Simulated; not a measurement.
Stepwise reaction of `COB(N)OC` with water, as a gas-phase model of exchange steps in deposition or etching. ΔE in kJ/mol; ΔG adds harmonic PBE0-D4 terms to CCSD(T)/CBS, at 1 bar.

Gas-phase electronic energies from the program, PBE0-D4/def2-TZVP geometries. CBS: MP2 limit from def2 TZ/QZ plus the TZ coupled-cluster correction, frozen cores. This one scheme is used for every species. DFT in def2-TZVPP. B3LYP here is the variant with VWN-RPA as its local correlation; programs differ in this. One conformer a species, not always the lowest.

```json
{"step": "1", "reaction": "`COB(N)OC` + H₂O → `COB(N)O` + CH₃OH", "PBE-D4": "-0.7", "B3LYP-D4": "1.0", "ωB97M-V": "0.3", "CCSD(T)/CBS": "3.7", "ΔG(500 K)": "2.2"}
```

Give the row of step 2, `COB(N)O` + H₂O → `NB(O)O` + CH₃OH. (Estimate.)

The calculation gave: 
```tsv
step	reaction	PBE-D4	B3LYP-D4	ωB97M-V	CCSD(T)/CBS	ΔG(500 K)
2	`COB(N)O` + H₂O → `NB(O)O` + CH₃OH	5.2	5.9	5.5	8.5	2.8
```

By hand: ΔE of the 2 steps together at CCSD(T)/CBS.

(3.7) + (8.5) = 12.2 kJ/mol, or 6.1 kJ/mol a step.

In ΔE the steps differ by no more than 4.8 kJ/mol. ΔG lies between 2.2 and 2.8 kJ/mol a step. PBE-D4 differs from CCSD(T)/CBS by -4.4 to -3.3 kJ/mol a step. Isolated molecules leave out the surface, adducts and barriers. Largest T1 diagnostic: 0.011.

Wall-clock times of runs on species here (3 to 14 atoms): PBE-D4/def2-TZVPP single point (5 runs), 0.25 to 2.7 s each; PBE0-D4/def2-TZVP vibrational analysis (5 runs), 0.8 s to 2.7 min each. They ran on 2 to 8 threads of Arm Neoverse V1 (where recorded). Some hosts were shared, and the program was a development build.
